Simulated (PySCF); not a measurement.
PySCF was given this input:
```python
from pyscf import gto, scf, dft

mol = gto.Mole()
mol.atom = '''
    O    -1.252095    0.438580   -0.246412
    Si   -0.035404   -0.368871    0.270178
    O     1.314051    0.206944   -0.226399
'''
mol.basis = '6-311g**'
mol.charge = 0
mol.spin = 2
mol.verbose = 3
mol.build()

mf = dft.UKS(mol)
mf.xc = 'pbe'
mf.grids.atom_grid = (99, 590)
mf.grids.prune = None
mf.kernel()
```

**Question.** Predict the number of basis functions from PBE/6-311G** run with PySCF.

**Answer.** 62

**Question.** Estimate the Mulliken (on the basis functions themselves) charges in atom order that PBE/6-311G** returns for this input.

**Answer.** O1 -0.37, Si2 0.73, O3 -0.37

**Question.** What nuclear repulsion energy does PBE/6-311G** give?

**Answer.** 89.6714 Eh

**Question.** Give the HOMO energy at the level PBE/6-311G**.

**Answer.** -6.83 eV

**Question.** Give the <S^2> at the level PBE/6-311G**.

**Answer.** 2.005

These values belong to the state on which the SCF converged, which isn't shown to be the lowest.
